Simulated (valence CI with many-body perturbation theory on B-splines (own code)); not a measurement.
**E1 line list for Sg23+**

Calculated by valence CI with perturbative core correlation (CI+MBPT): five valence electrons over a frozen Dirac-Fock core [Xe] 4f14 5d10, a basis of 7 s, 7 p, 7 d, 7 f, 4 g, 2 h functions for each j, with the one-electron correlation potential Σ1 (screened to all orders), the two-electron term Σ2, the three-electron term Σ3, Breit, model QED; selected single and double excitations, second order for the rest, scaled by the run's own slope (own B-spline code, finite nucleus).

No measured levels were compared; by estimate terms of the open shell hold to a few per cent of their energy, and close levels can change places; configurations with another count of f electrons can be misplaced by thousands of cm⁻¹. Among the levels kept, up to 1000 cm⁻¹ of a level comes from second order outside the variational space, and about a tenth of that is noise between levels of different J, which matters for small intervals. The start configuration was taken from a lighter ion of the sequence.

Lines 1 to 50 of 524 in falling wavelength, among levels below 32.370 eV, chosen from the strongest by gf and those to the six lowest levels. Wavelengths and rates use the calculated energies, so an error of 2000 cm⁻¹ moves a line at 2820 Å by 5.6 % and its rate by three times that or more. Electric multipoles are in the length gauge, E1 and E2 with the static RPA response of the core. Weak lines are less certain than strong ones. Lines between different terms over intervals too small for the method are left out, as are lines whose strength nearly cancels. Where a level lies close to another of its J and parity, the split of strength between their lines is uncertain. The highest levels of a list are the least certain.

Levels are named by their leading jj configuration (3d3/2^4 stands for four electrons in 3d with j = 3/2), which in mixed levels can hold well under half, so a name can repeat and another be missing. Letters in brackets count levels of one name in rising energy.

```tsv
λ vac (Å)	Upper	Lower	A (s⁻¹)	S (a.u.)
2820	(5f5/2^4 6s) J=5/2	(5f5/2^2 5f7/2 6s^2) J=3/2 [b]	1.57e+04	1.04e-03
2480	(5f5/2 5f7/2^3 6s) J=7/2 [d]	(5f7/2^3 6s^2) J=7/2	1.64e+04	9.89e-04
2329	(5f5/2^4 5f7/2) J=11/2	(5f5/2^2 5f7/2^2 6s) J=11/2 [h]	1.16e+04	8.68e-04
2265	(5f5/2^3 5f7/2 6s) J=9/2 [b]	(5f5/2 5f7/2^2 6s^2) J=9/2 [a]	1.31e+04	7.52e-04
2179	(5f5/2^4 6s) J=9/2	(5f5/2^2 5f7/2 6s^2) J=9/2 [a]	6.21e+03	3.17e-04
2135	(5f5/2^3 5f7/2 6s) J=17/2	(5f5/2 5f7/2^2 6s^2) J=15/2	9.31e+03	8.05e-04
2070	(5f5/2^4 5f7/2) J=7/2	(5f5/2^2 5f7/2^2 6s) J=7/2 [b]	1.80e+04	6.29e-04
1892	(5f5/2^3 5f7/2 6s) J=15/2 [b]	(5f5/2 5f7/2^2 6s^2) J=15/2	2.50e+04	1.34e-03
1881	(5f5/2^2 5f7/2^2 6s) J=17/2 [b]	(5f7/2^3 6s^2) J=15/2	1.33e+04	7.86e-04
1867	(5f5/2^2 5f7/2^2 6s) J=9/2 [c]	(5f5/2 5f7/2^2 6s^2) J=7/2 [b]	2.26e+04	7.27e-04
1776	(5f5/2^5) J=5/2	(5f5/2^3 5f7/2 6s) J=5/2 [c]	7.84e+04	1.30e-03
1754	(5f5/2^4 5f7/2) J=11/2	(5f5/2^2 5f7/2^2 6s) J=13/2 [d]	3.57e+04	1.14e-03
1653	(5f5/2^2 5f7/2^2 6s) J=17/2 [c]	(5f7/2^3 6s^2) J=15/2	1.39e+04	5.56e-04
1645	(5f5/2^3 5f7/2 6s) J=7/2 [d]	(5f5/2 5f7/2^2 6s^2) J=9/2 [b]	5.28e+04	9.29e-04
1629	(5f5/2^2 5f7/2^2 6s) J=7/2 [d]	(5f5/2 5f7/2^2 6s^2) J=7/2 [b]	4.52e+04	7.72e-04
1614	(5f5/2^4 5f7/2) J=15/2	(5f5/2^2 5f7/2^2 6s) J=15/2 [c]	1.74e+04	5.76e-04
1564	(5f5/2^3 5f7/2 6s) J=7/2 [b]	(5f5/2^2 5f7/2 6s^2) J=5/2 [b]	8.30e+04	1.25e-03
1560	(5f5/2^2 5f7/2^2 6s) J=7/2 [g]	(5f7/2^3 6s^2) J=9/2	5.95e+04	8.92e-04
1555	(5f5/2^2 5f7/2^2 6s) J=3/2 [i]	(5f5/2 5f7/2^2 6s^2) J=5/2 [c]	1.39e+05	1.03e-03
1528	(5f5/2^3 5f7/2 6s) J=9/2 [a]	(5f5/2^2 5f7/2 6s^2) J=7/2 [a]	6.12e+04	1.08e-03
1510	(5f5/2^2 5f7/2^2 6s) J=13/2 [a]	(5f5/2 5f7/2^2 6s^2) J=11/2 [a]	8.50e+04	2.02e-03
1505	(5f5/2^2 5f7/2^2 6s) J=9/2 [f]	(5f5/2 5f7/2^2 6s^2) J=7/2 [b]	1.25e+05	2.10e-03
1503	(5f5/2^2 5f7/2^2 6s) J=19/2 [a]	(5f5/2 5f7/2^2 6s^2) J=17/2	3.95e+04	1.32e-03
1447	(5f5/2^2 5f7/2^2 6s) J=17/2 [b]	(5f5/2 5f7/2^2 6s^2) J=17/2	2.52e+04	6.77e-04
1410	(5f5/2^4 5f7/2) J=11/2	(5f5/2^3 5f7/2 6s) J=11/2 [d]	3.35e+04	5.56e-04
1408	(5f5/2^2 5f7/2^2 6s) J=11/2 [c]	(5f5/2 5f7/2^2 6s^2) J=9/2 [b]	2.85e+04	4.71e-04
1404	(5f5/2^4 6s) J=3/2	(5f5/2^3 6s^2) J=5/2	1.07e+05	5.86e-04
1382	(5f5/2^3 5f7/2 6s) J=7/2 [a]	(5f5/2^2 5f7/2 6s^2) J=7/2 [a]	9.04e+04	9.42e-04
1375	(5f5/2^2 5f7/2^2 6s) J=9/2 [b]	(5f5/2 5f7/2^2 6s^2) J=9/2 [b]	6.77e+04	8.69e-04
1352	(5f5/2^2 5f7/2^2 6s) J=5/2 [e]	(5f5/2 5f7/2^2 6s^2) J=5/2 [b]	8.57e+04	6.26e-04
1349	(5f5/2 5f7/2^3 6s) J=15/2 [a]	(5f7/2^3 6s^2) J=15/2	6.12e+04	1.19e-03
1341	(5f5/2^3 5f7/2 6s) J=9/2 [a]	(5f5/2^2 5f7/2 6s^2) J=9/2 [a]	5.53e+04	6.59e-04
1340	(5f5/2^3 5f7/2 6s) J=7/2 [a]	(5f5/2^2 5f7/2 6s^2) J=5/2 [a]	5.24e+04	4.98e-04
1339	(5f5/2^4 5f7/2) J=15/2	(5f5/2^2 5f7/2^2 6s) J=13/2 [b]	4.86e+04	9.21e-04
1331	(5f5/2^4 6s) J=5/2	(5f5/2^3 6s^2) J=5/2	2.09e+04	1.46e-04
1329	(5f5/2^2 5f7/2^2 6s) J=17/2 [a]	(5f5/2 5f7/2^2 6s^2) J=15/2	2.89e+04	6.03e-04
1308	(5f5/2^2 5f7/2^2 6s) J=17/2 [c]	(5f5/2 5f7/2^2 6s^2) J=17/2	4.55e+04	9.04e-04
1301	(5f5/2^3 5f7/2 6s) J=9/2 [c]	(5f5/2^2 5f7/2 6s^2) J=9/2 [b]	1.01e+05	1.09e-03
1300	(5f5/2^2 5f7/2^2 6s) J=5/2 [k]	(5f7/2^3 6s^2) J=5/2	1.07e+05	6.96e-04
1298	(5f5/2^2 5f7/2^2 6s) J=7/2 [g]	(5f5/2 5f7/2^2 6s^2) J=9/2 [c]	5.60e+04	4.84e-04
1295	(5f5/2 5f7/2^3 6s) J=17/2 [a]	(5f7/2^3 6s^2) J=15/2	7.80e+04	1.51e-03
1295	(5f5/2^2 5f7/2^2 6s) J=5/2 [g]	(5f5/2 5f7/2^2 6s^2) J=7/2 [b]	7.18e+04	4.61e-04
1293	(5f5/2^3 5f7/2 6s) J=11/2 [c]	(5f5/2^2 5f7/2 6s^2) J=11/2 [b]	1.76e+05	2.25e-03
1285	(5f5/2^3 5f7/2 6s) J=17/2	(5f5/2^2 5f7/2 6s^2) J=15/2	3.35e+04	6.32e-04
1275	(5f5/2^3 5f7/2 6s) J=5/2 [c]	(5f5/2^2 5f7/2 6s^2) J=3/2 [b]	6.54e+04	4.02e-04
1269	(5f5/2^2 5f7/2^2 6s) J=5/2 [i]	(5f5/2 5f7/2^2 6s^2) J=7/2 [c]	1.07e+05	6.46e-04
1269	(5f5/2^3 5f7/2 6s) J=5/2 [a]	(5f5/2^2 5f7/2 6s^2) J=5/2 [a]	7.14e+04	4.32e-04
1244	(5f5/2^2 5f7/2^2 6s) J=11/2 [i]	(5f5/2 5f7/2^2 6s^2) J=9/2 [c]	4.71e+04	5.37e-04
1234	(5f5/2 5f7/2^3 6s) J=7/2 [a]	(5f5/2 5f7/2^2 6s^2) J=7/2 [c]	1.57e+05	1.16e-03
1231	(5f5/2^4 5f7/2) J=11/2	(5f5/2^3 5f7/2 6s) J=13/2 [c]	4.58e+04	5.06e-04
```

Time and hardware: the calculation behind this took 32 min of wall time on one thread of Intel Xeon at 2.3 GHz. The host was shared, so the time is rough.
